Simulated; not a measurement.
Bk91+, 6 electrons, occupied as [He] 2s2 2p2.

Method: Dirac Kohn-Sham, PBE, spin-unpolarised, spherical densities, finite nucleus; open shells fill j = l - 1/2 first; Fermi nuclear charge, rms radius 5.82 fm (estimated from 0.836 A^(1/3) + 0.57 fm); computed with a radial shooting solver on a logarithmic mesh with Libxc functionals.

Energy parts (eV):
part                       energy
total                  -444005.55
kinetic                 634562.75
electron-nucleus      -1089693.18
Hartree                  14946.22
exchange-correlation     -3821.34

Orbitals (lengths in bohr, moments of r in powers of bohr; r(90%) holds 90 % of the orbital's charge):
orbital	occ.	eigenvalue (eV)	r(90%)	<1/r>	<r^4>	<r^2>
1s1/2	2	-143779.2	0.0234	135.3	1.456e-07	0.0002238
2s1/2	2	-35870.37	0.0803	35.67	0.00001715	0.003104
2p1/2	2	-35409.44	0.0687	35.60	9.342e-06	0.002082
2p3/2	0	-30053.22	0.0820	25.04	0.00001872	0.003118

The highest occupied level is 2p1/2 at -35409 eV. For comparison, the ionisation energy in NIST's Atomic Spectra Database is 35500 eV (theoretical). In exact Kohn-Sham theory the highest level is minus the ionisation energy, but local and semilocal functionals leave it too shallow, through self-interaction and a potential that decays too fast; potentials with the right tail come closer. The electron density at the nucleus is 9.056e+06 e/bohr^3.

Beside tabulated values, note that spin-unpolarised runs miss the spin-polarisation part of the exchange energy of open shells.

Run time: the run behind this needed 0.03 s (wall time) on one thread (processor not recorded).
